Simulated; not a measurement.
Reactions of CHCl2FGaN, SMILES `N=[C](Cl)[Ga]([F])[Cl]`.

Program: an electronic-structure code. Geometries: PBE0-D4/def2-TZVP. ΔE: electronic, gas phase. CCSD(T)/CBS adds triple-zeta CCSD(T) − MP2 to the extrapolated MP2 energy (def2 sets, frozen cores). This one scheme is used for every species, atoms too. For atomizations the MP2-based limit and the directly extrapolated one differ by several kJ/mol either way, and by 10 to 25 for some Ge, Se and Sn compounds, so smaller differences from it don't rank the levels. DFT in def2-TZVPP. No spin–orbit coupling; open shells (•) take unrestricted orbitals. Spin–orbit coupling would lower the free atoms: a little for C, Cl, F; clearly for Ga. For Br, Ga outer-core shells are correlated without core-valence functions, so the limit isn't a true one: a few kJ/mol of doubt a bond, and 10 to 20 or more in all where bonds break to atoms. Scalar relativity is left out up to krypton. Each species was taken in one conformer, which may not be the lowest.

```json
{"reaction": "`N=[C](Cl)[Ga]([F])[Cl]` + H–F → `[F][Ga]([F])[Cl]` + `N=CCl`", "CCSD(T)/CBS(def2) (kJ/mol)": "-63"}
{"reaction": "`N=[C](Cl)[Ga]([F])[Cl]` + `NBBr` → `[F][Ga]([Cl])[Br]` + `N=C(Cl)BN`", "CCSD(T)/CBS(def2) (kJ/mol)": "?"}
{"reaction": "`N=[C](Cl)[Ga]([F])[Cl]` + `O=C/C=C\\O` → `[F][Ga-]1([Cl])[O]C=CC=[O+]1` + `N=CCl`", "CCSD(T)/CBS(def2) (kJ/mol)": "-167"}
{"reaction": "`N=[C](Cl)[Ga]([F])[Cl]` + `CC(C)(C)O` → `CC(C)(C)[O][Ga]([F])[Cl]` + `N=CCl`", "CCSD(T)/CBS(def2) (kJ/mol)": "-57"}
{"reaction": "`N=[C](Cl)[Ga]([F])[Cl]` + NH₃ → `[NH2][Ga]([F])[Cl]` + `N=CCl`", "CCSD(T)/CBS(def2) (kJ/mol)": "-43"}
{"reaction": "`N=[C](Cl)[Ga]([F])[Cl]` + `O[SiH3]` → `N=C(Cl)[SiH2]O` + `[F][GaH][Cl]`", "CCSD(T)/CBS(def2) (kJ/mol)": "-27"}
{"reaction": "`N=[C](Cl)[Ga]([F])[Cl]` + HBr → `[F][Ga]([Cl])[Br]` + `N=CCl`", "CCSD(T)/CBS(def2) (kJ/mol)": "-117"}
{"reaction": "`N=[C](Cl)[Ga]([F])[Cl]` + H–F → `N=C(F)Cl` + `[F][GaH][Cl]`", "CCSD(T)/CBS(def2) (kJ/mol)": "?"}
{"reaction": "`N=[C](Cl)[Ga]([F])[Cl]` → C• + 2 Cl• + F• + Ga• + H• + N•", "CCSD(T)/CBS(def2) (kJ/mol)": "2425"}
{"reaction": "`N=[C](Cl)[Ga]([F])[Cl]` + H₂O → `[OH][Ga]([F])[Cl]` + `N=CCl`", "CCSD(T)/CBS(def2) (kJ/mol)": "?"}
```

Question: Fill in the missing values. (Best estimate.)

Answer: The calculation gave: `N=[C](Cl)[Ga]([F])[Cl]` + `NBBr` → `[F][Ga]([Cl])[Br]` + `N=C(Cl)BN`: -67.3 kJ/mol; `N=[C](Cl)[Ga]([F])[Cl]` + H–F → `N=C(F)Cl` + `[F][GaH][Cl]`: +52.4 kJ/mol; `N=[C](Cl)[Ga]([F])[Cl]` + H₂O → `[OH][Ga]([F])[Cl]` + `N=CCl`: -48.7 kJ/mol.

Largest T1 diagnostic: 0.018, for `O=C/C=C\O`.

Wall-clock times of runs on species here (2 to 17 atoms): PBE0-D4/def2-TZVPP single point (20 runs), 0.15 to 9.5 s each on 2 to 4 threads, plus one NVIDIA H100 GPU for 2 of the runs; CCSD(T)/def2-TZVPP single point (20 runs), 0.25 s to 17 min each on 2 to 4 threads, plus one NVIDIA H100 GPU for 3 of the runs; PBE0-D4/def2-TZVP relaxation (20 runs), 0.76 to 46 s each on 2 to 4 threads, plus one NVIDIA H100 GPU for 2 of the runs; PBE0-D4/def2-TZVP vibrational analysis (18 runs), 0.8 s to 4.3 min each on 2 to 4 threads, plus one NVIDIA H100 GPU for one of the runs. They ran on various AMD EPYC, Arm Neoverse and Intel Xeon processors (where recorded). Some hosts and some GPUs were shared, so the times are rough. The program was a development build.
